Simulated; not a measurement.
Trend from F to At: ionisation energy by Delta-SCF between NIST ground configurations, and size. Calculated with a radial shooting solver on a logarithmic mesh with Libxc functionals: scalar-relativistic Kohn-Sham, PBE, spin-unpolarised, spherical densities, finite nucleus; Fermi nuclear charge, rms radius of each element as measured or else 0.836 A^(1/3) + 0.57 fm.

| species | configuration | IE (eV) | NIST (eV) | kind | -e(HOMO) (eV) | outermost | <r> outermost (bohr) |
|---|---|---|---|---|---|---|---|
| F | [He] 2s2 2p5 | 19.390 | 17.423 | exp. | 11.112 (2p) | 2p | 1.10 |
| Cl | [Ne] 3s2 3p5 | 13.875 | 12.968 | exp. | 8.595 (3p) | 3p | 1.84 |
| Br | [Ar] 3d10 4s2 4p5 | 12.554 | 11.814 | exp. | 7.860 (4p) | 4p | 2.11 |
| I | [Kr] 4d10 5s2 5p5 | 11.132 | 10.451 | exp. | 7.086 (5p) | 5p | 2.48 |
| At | [Hg] 6p5 | 10.487 | 9.318 | exp. | 6.669 (6p) | 6p | 2.63 |

Reference values: NIST Atomic Spectra Database (exp. = measured, semi-emp. = semi-empirical, theory = theoretical value adopted there). Spin polarisation and multiplet splitting are left out, so open shells lie too high by an amount that depends on their filling. Spin-orbit splitting is averaged out at the scalar-relativistic level.

Beside tabulated values, note that spin-unpolarised runs miss the spin-polarisation part of the exchange energy of open shells, and scalar-relativistic runs lack spin-orbit coupling.

Time and hardware: 10 timed runs behind this took 0.06 to 0.21 s of wall time each (median 0.11 s), on one thread (processor not recorded).
